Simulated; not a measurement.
Cl2H3N2Ta (`[NH]=[Ta]([NH2])([Cl])[Cl]`). The species carries charge 0 and has multiplicity 1. Ta takes the def2 core potential.

```xyz
8

N     1.1030    0.6151    1.1393
Ta    0.4813   -0.2935   -0.2251
N    -1.4183    0.1669   -0.2337
Cl    1.4823    0.4020   -2.1935
Cl    0.7522   -2.5673    0.1164
H     1.5556    1.0952    1.8997
H    -1.8863    0.7839    0.4113
H    -2.0698   -0.2023   -0.9144
```

(1) What are the harmonic wavenumbers in cm⁻¹ at PBE0-D4/def2-TZVP (finite differences of forces, unscaled)? (Estimate.)

(2) Is this a minimum?

(3) Give the ideal-gas thermochemistry at 298.15 K and 1 bar (rigid rotor, harmonic oscillator; point group Cs, symmetry number 1).

(4) And at 400, 500, 600, 800 and 1000 K?

Results:

(1) The calculation gave: 103, 135, 152, 186, 242, 382, 385, 437, 521, 546, 580, 631, 709, 1012, 1550, 3564, 3676, 3678.

(2) Yes, all 18 modes are real.

(3) Zero-point energy 110.6 kJ/mol; H(298) − E = 133.4 kJ/mol; entropy 376.1 J/(mol·K), of which translation 179.3, rotation 120.3, vibration 76.6; G(298) − E = 21.3 kJ/mol.

(4) 
```csv
T (K),H − E (kJ/mol),S (J/mol/K),G − E (kJ/mol)
400,145.8,411.7,-18.9
500,158.9,441.0,-61.6
600,172.8,466.2,-107.0
800,201.8,507.9,-204.6
1000,232.1,541.7,-309.6
```

Wall-clock times of runs on this molecule (8 atoms): PBE0-D4/def2-TZVP relaxation, 28 s; PBE0-D4/def2-TZVP vibrational analysis, 1.9 min. They ran on 4 threads of Arm Neoverse V2. The hosts were shared, and the program was a development build.
